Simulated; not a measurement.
As, configuration [Ar] 3d9 4s1 4p5 (not the ground configuration).

Method: scalar-relativistic Kohn-Sham, SCAN, spin-polarised, spherical densities, finite nucleus; open shells are filled with parallel spins first; meta-GGA in the generalised Kohn-Sham scheme; Fermi nuclear charge, rms radius 4.0968 fm; computed with a radial shooting solver on a logarithmic mesh with Libxc functionals.

Energy parts (hartree):
total: -2259.54257
kinetic: 2303.17248
electron-nucleus: -5433.10392
Hartree: 953.95535
exchange-correlation: -83.56648

Orbitals (lengths in bohr, moments of r in powers of bohr; <r^-3> diverges for s and p1/2; r(max) is where P^2 peaks; r(90%) holds 90 % of the orbital's charge):
orbital,occ.,eigenvalue (hartree),<r^4>,r(90%),<r^-3>,r(max)
1s up,1,-432.4132,0.00002005,0.0813,-,0.02974
1s down,1,-432.4052,0.00002005,0.0813,-,0.02974
2s up,1,-55.74470,0.004063,0.313,-,0.1699
2s down,1,-55.69692,0.004054,0.313,-,0.1698
2p up,3,-48.86160,0.002981,0.289,1106,0.1364
2p down,3,-48.82225,0.002973,0.289,1107,0.1364
3s up,1,-7.71812,0.2587,0.881,-,0.5192
3s down,1,-7.64077,0.2587,0.882,-,0.5199
3p up,3,-5.55375,0.3214,0.930,157.3,0.5183
3p down,3,-5.47440,0.3202,0.930,156.4,0.5191
3d up,5,-2.01727,0.6253,1.08,17.90,0.4716
3d down,4,-1.93048,0.6160,1.08,17.85,0.4729
4s up,1,-0.71788,22.74,2.70,-,1.546
4p up,3,-0.30536,57.13,3.39,11.72,1.798
4p down,2,-0.21868,87.95,3.77,9.651,1.861

The highest occupied level is 4p down at -5.951 eV. The spin density at the nucleus is 27.00 e/bohr^3 (1s 0.06, 2s -1.46, 3s 1.67, 4s 26.73). Spin moment in Bohr magnetons: 3. Summed over all electrons, <r^2> = 43.14 bohr^2, which gives a Langevin (diamagnetic) susceptibility term of -34.2 x 10^-6 cm^3/mol. The density falls to 0.001 e/bohr^3 at r = 4.36 bohr. The electron density at the nucleus is 3.596e+04 e/bohr^3 (large components only).

Empty levels of this run are not shown, since the potential may be unsettled where no density lies.

Cost: the run behind this took 0.17 s of wall time on one thread (processor not recorded).
